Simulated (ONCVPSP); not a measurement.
## tantalum (Ta): excitation energies, all-electron against ONCV

Ta, optimised norm-conserving Vanderbilt (ONCV), made with ONCVPSP 4.0.1 (LDA (Perdew-Wang 92), scalar-relativistic). Core [Kr] 4d10 4f14, reference 5s2 5p6 5d3 6s2. Waves: 5s+6s: rc 1.80 bohr, ncon 3, nbas 6, qcut 6.3 1/bohr, 2 projectors; 5p: rc 2.00 bohr, ncon 4, nbas 9, qcut 8.1 1/bohr, 3 projectors, debl 2.2 Ha; 5d: rc 2.30 bohr, ncon 3, nbas 8, qcut 5.4 1/bohr, 3 projectors, debl 1.7 Ha. Local part: polynomial inside 1.10 bohr (lpopt 5, dvloc0 4 Ha). Core correction: none.

Energies are relative to the spin-unpolarised reference configuration 5s2 5p6 5d3 6s2; without spin polarisation the order of configurations can differ from experiment. Not all tests gave a result: 1 of 4 tests not solved or not reliable.

```tsv
valence configuration	charge	ΔE all-electron (eV)	error AE − PS (meV)
5s2 5p6 5d3 6s1	+1	8.694	-2.1
5s2 5p6 5d3 6s0	+2	23.995	-3.6
5s2 5p6 5d2 6s0	+3	47.922	-11
```

Levels in the configuration 5s2 5p6 5d3 6s1:

```tsv
level	all-electron (eV)	pseudo (eV)
5s	-80.487	-80.529
5p	-46.862	-46.882
5d	-10.758	-10.759
6s	-11.906	-11.904
```

Note: no bound ghost flagged; GHOST(+) flagged for s at 107.1 eV.

Timing: the ONCVPSP run behind this took 7.7 s of wall time on one thread (processor not recorded).
